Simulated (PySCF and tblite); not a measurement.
The numbers below are computed, except where a source is named.
C₃H₄BrF, numbered as in [F:1][CH2:2]/[CH:3]=[CH:4]\[Br:5].

Search: ETKDG, MMFF94s, GFN2-xTB, 60 starts; geometries at PBE0-D3(BJ)/def2-SVP. Weights use PBE0-D3(BJ)/pcSseg-1 energies plus GFN2-xTB zero-point and thermal terms (modes under about 50 cm⁻¹ blended into free rotors). Symmetry numbers and mirror images are counted. Conformers within 4 kcal/mol (GFN2-xTB free energy) were kept, 2 at most. GIAO shieldings: PBE0/pcSseg-1. Shifts are against TMS (¹H), TMS (¹³C), CFCl3 (¹⁹F) at the same level. Codes: tblite and PySCF.

**Question.** What shifts does this protocol give at 298.15 K under fast conformational exchange?

**Answer.** ¹H: 6.54 (H3, 1H), 6.11 (H4, 1H), 5.25 (H2, 2H) ppm. ¹³C: 146.1 (C3), 125.1 (C4), 83.2 (C2) ppm. ¹⁹F: -252.6 (F1) ppm.

**Question.** How do the conformers differ?

**Answer.** Torsions listed: F1–C2–C3–C4.
| conformer | shape | weight % |
| --- | --- | --- |
| 1 | -179° | 99.3 |
| 2 | 1° | 0.7 |

```json
{"signal": "H2", "1": "5.25", "2": "5.24", "average": "5.25"}
{"signal": "H3", "1": "6.55", "2": "5.68", "average": "6.54"}
{"signal": "H4", "1": "6.11", "2": "6.24", "average": "6.11"}
{"signal": "C2", "1": "83.2", "2": "83.6", "average": "83.2"}
{"signal": "C3", "1": "146.2", "2": "138.3", "average": "146.1"}
{"signal": "C4", "1": "125.0", "2": "128.6", "average": "125.1"}
{"signal": "F1", "1": "-252.6", "2": "-256.9", "average": "-252.6"}
```

**Question.** Which signal moves most, for its nucleus, between 250 and 500 K through the change of populations alone?

**Answer.** H3: 6.54 ppm at 250 K, 6.54 ppm at 298.15 K, 6.54 ppm at 320 K, 6.52 ppm at 450 K, 6.51 ppm at 500 K.

Spin–orbit effects of the heavy atoms on shieldings are missing. At a carbon that bears Br the missing effect is some 10 ppm, beside I tens of ppm. Unscaled ¹⁹F shifts at such levels can be off by tens of ppm; differences between conformers or isomers are more reliable. Shifts are unscaled: against experiment ¹³C can be off by 15 ppm or more and ¹H by 0.8 ppm.

The calculation behind this (9 atoms in its input) took 21 s (wall time) on one thread of Arm Neoverse V1. The host was shared with other jobs.
